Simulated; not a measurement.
Reactions of BClH$_{3}$NS, SMILES `NB(S)Cl`.

Program: an electronic-structure code. Geometries: PBE0-D4/def2-TZVP. ΔE: electronic, gas phase. CCSD(T)/CBS adds triple-zeta CCSD(T) − MP2 to the extrapolated MP2 energy (def2 sets, frozen cores). Small cases extrapolate CCSD(T) itself. No spin–orbit coupling; open shells (•) take unrestricted orbitals. Spin–orbit coupling would lower the free atoms: a little for Cl. One conformer a species, not always the lowest.

(1) Order these by ΔE at CCSD(T)/CBS, lowest first. (An estimate is asked.)
A. `NB(S)Cl` + CH₄ → `CB(N)Cl` + H₂S
B. `NB(S)Cl` → `N[B]Cl`• + `[SH]`•
C. `NB(S)Cl` + CH₃OH → `COB(S)Cl` + NH₃
D. `NB(S)Cl` + H₂S → `SB(S)Cl` + NH₃
E. `NB(S)Cl` → `N[B]S`• + Cl•
F. `NB(S)Cl` + NH₃ → `NB(N)S` + HCl
G. `NB(S)Cl` + H₂O → `NB(O)Cl` + H₂S

Largest T1 diagnostic: 0.014, for `N[B]S`•.

Extrapolated directly: `NB(S)Cl` + CH₃OH → `COB(S)Cl` + NH₃; `NB(S)Cl` + CH₄ → `CB(N)Cl` + H₂S; `NB(S)Cl` → `N[B]S`• + Cl•.

Results:

(1) G (-58.2 kJ/mol), C (-22.9 kJ/mol), F (+3.4 kJ/mol), D (+40.5 kJ/mol), A (+51.5 kJ/mol), B (+445.4 kJ/mol), E (+514.7 kJ/mol).

Wall-clock times of runs on species here: PBE0-D4/def2-TZVP vibrational analysis (13 runs), 0.8 s to 2 min each. They ran on 2 to 4 threads of AMD EPYC 7R13 or Arm Neoverse V1 (where recorded). Some shared hosts; development build.
